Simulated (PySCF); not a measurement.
Geometry (Å), X unknown:
```tsv
atom	x	y	z
X1	0.01	-0.01	0.12
H2	-0.01	-0.02	1.95
C3	0.02	0.00	-1.90
O4	0.02	-0.01	-3.06
C5	2.05	0.00	0.28
O6	3.20	0.01	0.41
C7	-2.03	-0.02	0.26
O8	-3.18	-0.02	0.38
C9	0.00	2.03	0.33
O10	0.00	3.17	0.50
C11	0.02	-2.04	0.31
O12	0.02	-3.19	0.48
```

Total charge -1, multiplicity 1, PBE0-D3(BJ)/def2-SVP geometry.

GIAO shieldings of the other atoms, PBE0, x2c-TZVPall-2c with free s on X and pcSseg-1 elsewhere, two-component X2C with screened spin–orbit coupling, gas phase (PySCF).

```csv
atoms,spin-free (ppm),with spin–orbit (ppm)
O4,-76.0,-78.9
O6/O8/O10/O12,-77.4,-79.9
C3,-45.3,-34.0
C5/C7/C9/C11,-43.7,-33.0
H2,34.56,35.56
```

The difference holds spin–orbit coupling.

Problem. What is X, and roughly what is its own shielding with spin–orbit coupling?

Solution. X is tungsten (W); σ = 8590 ppm at X1. The compound is [WH(CO)5]- ([H][W-](<-[C-]#[O+])(<-[C-]#[O+])(<-[C-]#[O+])(<-[C-]#[O+])<-[C-]#[O+], [C5HO5W]-).

Timing: of two timed runs behind this (inputs of 12 atoms), the shorter took 3 min of wall time and the longer 13 min, on one thread of Arm Neoverse V2. The hosts were shared with other jobs, which can slow a run.
